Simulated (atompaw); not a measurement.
## Pseudopotential generation for As: PAW (atompaw), LDA (PW92), scalar-relativistic.

The input file (atompaw 4.2.0.5):

```
As 33
LDA-PW scalarrelativistic loggrid 1500 logderivrange -3 5 201
4 4 3 0 0 0
4 0 1.75
4 1 3.25
0 0 0
c
c
c
v
c
c
v
c
1
1.95 1.45 1.65 1.65
y
2.4
n
y
-0.1
n
custom rrkj vanderbiltortho sinc
2 -0.5 troulliermartins
1.95
1.95
1.95
1.95
PWSCFOUT
UPFDX 0.0125d0 UPFXMIN -7.d0 UPFZMESH 33.d0
END
```

Command:

```bash
atompaw < As.input > As.log
```

Output (summary file):

```
[... start of the log left out ...]
   4  1      3.2500000E+00 -4.0462044E-01

 Total energy
   Total                    :    -4515.33441729637798
   Valence                  :     -169.25316468829533

 PAW parameters:
       lmax =            1
         rc =    1.9499866293751995
        irc =         1060
   rc_shape =    1.4511256307929303
    rc_vloc =    1.6609988455633384
    rc_core =    1.6609988455633384
   Vloc: Norm-conserving Troullier-Martins with l= 2;e=  -5.0000E-01
   Projector type: RRKJ pseudization + Vanderbilt ortho.
   Sinc^2 compensation charge shape zeroed at   1.4511E+00

 Number of basis functions     4
 No.   n  nodes  l      Energy         Cp coeff         Occ
  1    4    3    0   -0.1097224E+01 -0.7728890E+01  0.1750000E+01
  2  999    4    0    0.2400000E+01 -0.1458243E+00  0.0000000E+00
  3    4    2    1   -0.4046204E+00  0.8897222E+03  0.3250000E+01
  4  999    3    1   -0.1000000E+00  0.3640269E+03  0.0000000E+00

 Eigenvalues of overlap operator (in the basis of projectors):
    1       -4.41637997E+02
    2        3.70380652E-02
    3        1.18049060E+00
    4        9.71266551E+04

The overlap operator has at least one negative eigenvalue!
It might be not positive definite...
Program is stopping.
This probably means that your projectors are too similar
or that your PAW basis is incomplete.
Advice: try to change your input parameters (f.i. : reference energies).
```

The run stopped because the overlap operator built from these waves and projectors is not positive definite.

The run took about 11 s on one core of a shared server CPU.
